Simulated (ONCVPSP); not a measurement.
## Pseudopotentials across the periodic table

Generated with ld1.x 7.5 (TM, RRKJ, ultrasoft, PAW), atompaw 4.2 or ONCVPSP 4.0.1. The cutoff is in Ry: for ld1.x and atompaw files where the sum of valence levels is converged to 10 mRy in a Bessel basis, for ONCV files where the hardest occupied wave has 1 mHa per electron of residual kinetic energy. The error is the largest all-electron minus pseudo excitation energy over each file’s own test configurations (ionisations up to +4, promotions, holes and added fractions of an electron), all of which were solved. The labels leave out finer settings (local radius, basis sizes, second energies), which also bear on the numbers. Spin-polarised tests are not counted. The rows are a selection from randomly drawn settings: files with unsolved tests, undetermined cutoffs or missed reference levels are left out.

A true bound ghost makes a file unfit for plane-wave use even where its test errors are small: the radial tests pick states by their node count and pass the ghost by.

```csv
element,potential,cutoff (Ry),largest error (meV),bound ghosts
F,"ONCV, LDA (Perdew-Wang 92), non-relativistic, rc 0.80/1.85 (sp), local s, core correction yes, reference 2s2 2p4, qcut 7.2/6.3, projectors 0/3",374,+3048,none
Ni,"ONCV, PBE, non-relativistic, rc 1.40/1.20/1.00 (spd), local smoothed, core correction yes, reference 3s2 3p6 3d8 4s2, qcut 7.7/13.7/13, projectors 2/1/2",157,-241,none
Zn,"ONCV, PBE, scalar-relativistic, rc 2.00/1.50/0.85 (spd), local smoothed, core correction yes, reference 3d10 4s1, qcut 4.1/6.6/20, projectors 2/2/2",284,-476,"s, p"
In,"ONCV, PBEsol, scalar-relativistic, rc 1.55/1.65/1.70 (spd), local smoothed, core correction yes, reference 4s2 4p6 4d10 5s2 5p0.5, qcut 9.6/9.1/10.3, projectors 3/2/2",68,-5.4,none
U,"ONCV, PBEsol, scalar-relativistic, rc 2.75/2.85/1.65/1.90 (spdf), local smoothed, core correction no, reference 5d10 5f3 6s2 6p6 6d1 7s1.5 7p0.5, qcut 5.4/5.8/7.9/8.1, projectors 2/3/2/3",61,-10,none
Pu,"ONCV, PBEsol, scalar-relativistic, rc 2.55/1.80/3.10/1.85 (spdf), local smoothed, core correction no, reference 5f5.5 6s2 6p6 6d0.5 7s2, qcut 4.9/4.5/3.1/8.3, projectors 2/3/2/3",68,+24,none
```

(1) Fill in the row for Pb: ONCV, LDA (Perdew-Zunger), scalar-relativistic, rc 1.15/1.55/1.15 (spd), local smoothed, core correction no, reference 5s2 5p6 5d10 6s2 6p1.75, qcut 8.8/7.5/7.9, projectors 2/2/2.

(2) Fill in the row for As: ONCV, LDA (Perdew-Wang 92), scalar-relativistic, rc 1.05/1.15/0.95 (spd), local smoothed, core correction yes, reference 3s2 3p6 3d10 4s2 4p2.5, qcut 11.7/9.4/13, projectors 3/2/2.

(3) Fill in the row for Ti: ONCV, PBEsol, scalar-relativistic, rc 3.10/1.95/2.65 (spd), local smoothed, core correction yes, reference 3p6 3d2 4s1 4p1, qcut 2.5/8.4/5.4, projectors 2/2/2.

Results:

(1) cutoff 74 Ry, largest error -21 meV, bound ghosts: none.

(2) cutoff 274 Ry, largest error +135 meV, bound ghosts: none.

(3) cutoff 37 Ry, largest error +324 meV, bound ghosts: none.

Cost: 9 timed runs behind this took 1.9 to 10 s of wall time each (median 4.4 s), on one thread (processor not recorded).
